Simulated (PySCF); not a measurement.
Isomers of C9H15N, one GFN2-xTB conformer each. Single-point energies are computed at PBE0/pcSseg-1 (PySCF, gas phase, no added dispersion term), electronic only.

Problem. Rank them by PBE0/pcSseg-1 energy, lowest first (kJ/mol).
A. `[H]/[N:4]=[C:3](\[CH:2]=[CH2:1])[C@@H:5]([CH:6]=[CH2:7])[CH:8]([CH3:9])[CH3:10]` with C1–C2–C3–N4 -31°, C2–C3–C5–C6 102°, C3–C5–C6–C7 -113°, C3–C5–C8–C9 63°
B. `[CH2:1]=[CH:2][C@@H:3]1[CH2:4][C@H:5]([CH:6]2[CH2:7][CH2:8]2)[CH2:9][NH:10]1` with C1–C2–C3–C4 134°, C4–C5–C6–C7 86°, C2–C3–C4–C5 -150°, C3–C4–C5–C6 121°, C5–C6–C7–C8 109°, C4–C5–C9–N10 22°
C. `[CH:1]1=[N:2][CH2:3][C@@H:4]([CH:5]2[CH2:6][CH2:7][CH2:8]2)[CH2:9][CH2:10]1` with C3–C4–C5–C6 -72°, C1–N2–C3–C4 -19°, N2–C3–C4–C5 -76°, C4–C5–C6–C7 -132°, C5–C6–C7–C8 12°
D. `[CH3:1][C:2]#[C:3][C:4]1([NH:5][CH:6]([CH3:7])[CH3:8])[CH2:9][CH2:10]1` with C3–C4–N5–C6 53°, C4–N5–C6–C7 70°

Solution. C (0.0), B (60.0), A (68.5), D (143.1).

As drawn, the lowest has a four-membered ring and a C=N bond, which the highest lacks; the highest has a three-membered ring, a C≡C bond and an N–H bond, which the lowest lacks. Neighbours about 10 kJ/mol apart or less (C=C[C@@H]1C[C@H](C2CC2)CN1 and [H]/N=C(\C=C)[C@@H](C=C)C(C)C) can change places with a better method, another conformer or zero-point energy. GFN2-xTB itself gives, in the same order: 0.0, 95.3, 180.9, 178.3. Both levels put the same isomer lowest; measured from each level's own lowest isomer, the values differ by up to 112.4 kJ/mol ([H]/N=C(\C=C)[C@@H](C=C)C(C)C: 180.9 against 68.5).

Problem. Which frontier levels, dipoles and rotational constants go with these structures?

Solution. 
```tsv
SMILES	HOMO (eV, PBE0/pcSseg-1)	LUMO (eV)	dipole (D)	A, B, C (MHz)
C1=NC[C@@H](C2CCC2)CC1	-6.56	0.28	2.03	2587, 936.3, 820.5
C=C[C@@H]1C[C@H](C2CC2)CN1	-6.53	0.44	1.34	3058, 712.4, 664.8
[H]/N=C(\C=C)[C@@H](C=C)C(C)C	-7.16	-1.26	1.88	1644, 1009, 751.5
CC#CC1(NC(C)C)CC1	-6.59	1.36	1.18	1517, 920.3, 690.2
```

Cost: 4 timed runs behind this (PBE0/pcSseg-1 NMR shielding; inputs of 25 atoms) took 56 s to 3.3 min of wall time each, on one thread of AMD EPYC 7R13 (where recorded). Some hosts were shared, so the times are rough.
